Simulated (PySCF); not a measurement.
Magnetic shielding above rings: a mixed set.

NICS = −σ at a ghost point: NICS(0) at the centroid of the ring atoms, NICS(1) 1 Å to either side along the normal of their mean plane, zz for the tensor component along that normal. Level: GIAO PBE0/pcSseg-1 (PySCF, non-relativistic, gas phase) on the GFN2-xTB geometries, one conformer each. Atom numbers follow the mapped SMILES.

Question: Order these rings by mean NICS(1)zz, lowest (most negative) first (ppm).
A. ring Si3–O4–C5–C7–O9 in `[CH3:1][O:2][Si@H:3]1[O:4][C@@H:5]([CH3:6])[C@@H:7]([CH3:8])[O:9]1`
B. ring Si4–C5–C6–C9 in `[CH3:1][CH2:2][O:3][Si@H:4]1[CH2:5][C@H:6]([C:7]#[N:8])[CH2:9]1`
C. ring Si3–O4–C5–C7–O9 in `[CH3:1][O:2][SiH:3]1[O:4][C@@H:5]([CH3:6])[C@H:7]([CH3:8])[O:9]1`
D. ring C2–S3–N4–N5–C6 in `[CH3:1][c:2]1[s:3][n:4][n:5][c:6]1[CH:7]1[CH2:8][CH2:9]1`
E. ring C2–C3–C4–S9–N10 in `[CH3:1][c:2]1[cH:3][c:4]([C:5]([F:6])([F:7])[F:8])[s:9][n:10]1`
F. ring C3–C4–N5–N6–C7–C9 in `[CH3:1][S:2][c:3]1[cH:4][n:5][n:6][c:7]([CH3:8])[cH:9]1`
G. ring C3–N4–O5–C6–C8 in `[CH2:1]=[N:2][c:3]1[n:4][o:5][c:6]([SH:7])[c:8]1[OH:9]`

Answer: D (-28.6), E (-27.4), F (-24.6), G (-21.5), C (-5.1), A (-3.5), B (3.1).

| SMILES | ring | NICS(0) | NICS(1) | NICS(1)zz | HOMA | rms pucker (Å) | ring atoms with four or more neighbours |
| --- | --- | --- | --- | --- | --- | --- | --- |
| Cc1snnc1C1CC1 | 5-membered ring with 2 N and S; formal bonds all aromatic | -10.9 | -12.6 | -28.6 | – | 0.00 | 0 |
| Cc1cc(C(F)(F)F)sn1 | 5-membered ring with N and S; formal bonds all aromatic | -12.2 | -11.7 | -27.4 | – | 0.00 | 0 |
| CSc1cnnc(C)c1 | 6-membered ring with 2 N; formal bonds all aromatic | -4.9 | -10.5 | -24.6 | 0.98 | 0.00 | 0 |
| C=Nc1noc(S)c1O | 5-membered ring with N and O; formal bonds all aromatic | -11.4 | -9.5 | -21.5 | 0.61 | 0.00 | 0 |
| CO[SiH]1O[C@@H](C)[C@H](C)O1 | 5-membered ring with 2 O and Si; formal bonds all single | -8.0 | -3.1 | -5.1 | – | 0.11 | 3 |
| CO[Si@H]1O[C@@H](C)[C@@H](C)O1 | 5-membered ring with 2 O and Si; formal bonds all single | -7.3 | -2.9 | -3.5 | – | 0.13 | 3 |
| CCO[Si@H]1C[C@H](C#N)C1 | 4-membered ring with Si; formal bonds all single | 0.2 | -1.2 | 3.1 | – | 0.08 | 4 |

NICS(0) gives another order. The isotropic NICS(1) gives the same order. HOMA uses Krygowski's 1993 parameters; it is left out where a ring has a four-coordinate atom, a triple bond, no multiple bond or a kind of bond without parameters. NICS(1) and NICS(1)zz are means over the two faces.

Run times: 7 timed runs behind this (PBE0/pcSseg-1 NMR shielding; inputs of 13 to 21 atoms) took 40 s to 1.9 min of wall time each (median 57 s), on one thread of various Arm Neoverse and Intel Xeon processors (where recorded). Some machines were shared with other jobs, which can slow a run.
